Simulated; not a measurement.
Saddle point of CH$_{9}$BFN, singlet (CH₅BF ([CH3][BH2][F]) + NH₄ → BNH₅F ([NH3][BH2][F]) + CH₄; bonds formed: B1–N8, C2–H7; bonds broken: B1–C2, H7–N8), PBE0-D4/def2-TZVP structure:

```
13
angstrom
B -1.2736 0.1220 -0.0867
C -0.0859 -1.1533 -0.5895
H -2.2878 -0.4373 -0.4272
H -1.0473 1.1514 -0.7035
H 0.5790 1.2210 1.3014
F -1.2157 0.3241 1.3180
H 0.4878 0.0110 -0.0437
N 1.2301 0.9446 0.5689
H -0.5028 -1.2820 -1.5885
H 1.0002 -1.2720 -0.7329
H -0.3876 -1.9811 0.0522
H 2.0991 0.6196 0.9744
H 1.4048 1.7320 -0.0429
```

Energies are electronic, without zero-point energy. Barriers and step energies count from the start structure reached by relaxing down the imaginary mode; all methods use the PBE0-D4 structures, on which another method's saddle can fall below an end. Basis: def2-TZVPP, with def2-QZVPP for the basis limit; cores frozen in the correlated methods. B3LYP uses VWN-RPA correlation. Extrapolation: Hartree–Fock as exp(−7.88 √X), correlation as X^−2.97.

| method | barrier (kcal/mol) | step energy (kcal/mol) |
| --- | --- | --- |
| SPW92 | ? | -25.66 |
| PBE-D4 | 13.85 | -31.94 |
| BLYP-D4 | 15.74 | -34.71 |
| r2SCAN-D4 | 14.67 | -34.19 |
| B97M-V | 16.01 | -37.25 |
| PBE0-D4 | ? | -34.34 |
| B3LYP-D4 | ? | -36.30 |
| r2SCAN0-D4 | 15.59 | -35.77 |
| BHLYP-D4 | 18.57 | -39.25 |
| CAM-B3LYP-D4 | 17.74 | -36.10 |
| wB97X-V | 17.23 | -36.29 |
| wB97M-V | 16.59 | -35.87 |
| B2PLYP | 17.43 | -37.16 |
| PBE-QIDH | 16.38 | -36.16 |
| RPA on PBE | 17.87 | -36.86 |
| HF | 22.58 | -47.35 |
| MP2 | 16.71 | -36.32 |
| CCSD | 18.43 | -38.67 |
| CCSD(T) | 17.57 | -37.04 |

Q: Fill in the withheld barriers. (To be estimated.)

A: Computed: SPW92 12.32; PBE0-D4 15.13; B3LYP-D4 16.80 kcal/mol. Each is the energy of the saddle less that of the start structure, by the same method.

For comparison, the barrier by CCSD(T) at an estimated basis limit (MP2 extrapolated from triple and quadruple zeta, plus CCSD(T) − MP2 in triple zeta) is 16.78 kcal/mol.

T1 diagnostic: at most 0.010.

Labels in which every atom is bracketed show which atoms are joined, not bond orders.

For scale, one of the runs: CCSD(T)/def2-TZVPP, 250 basis functions, launched by `dft run in.yaml --threads 4 --pin off --events-out ev --progress --plain --max-ram 9574MiB`. The run took 96 s on 4 CPU threads of an Arm Neoverse V2 (shared host), with 5.7 GiB of host memory at its peak.
